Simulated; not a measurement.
Results of a calculation; reference values are marked as such.
Species: Tb9+. Configuration: [Kr] 4d10 4f6 5s2 5p1 6s1 (not the ground configuration). Code: a radial shooting solver on a logarithmic mesh with Libxc functionals. Model: scalar-relativistic Kohn-Sham, r2SCAN, spin-polarised, spherical densities, finite nucleus; open shells are filled with parallel spins first (spin-orbit coupling, left out, can overturn this in heavy ions); meta-GGA in the generalised Kohn-Sham scheme; Fermi nuclear charge, rms radius 5.06 fm.

X-ray form factor f0, the Fourier transform of the density (f0(0) = 56):

| sin(theta)/lambda (1/angstrom) | f0 (electrons) |
|---|---|
| 0.05 | 55.602 |
| 0.1 | 54.470 |
| 0.15 | 52.766 |
| 0.2 | 50.684 |
| 0.25 | 48.392 |
| 0.3 | 46.005 |
| 0.4 | 41.193 |
| 0.5 | 36.577 |
| 0.6 | 32.400 |
| 0.8 | 25.801 |
| 1 | 21.320 |
| 1.25 | 17.768 |
| 1.5 | 15.448 |
| 2 | 11.855 |

Timing: the calculation behind this took 0.23 s on one thread (processor not recorded).
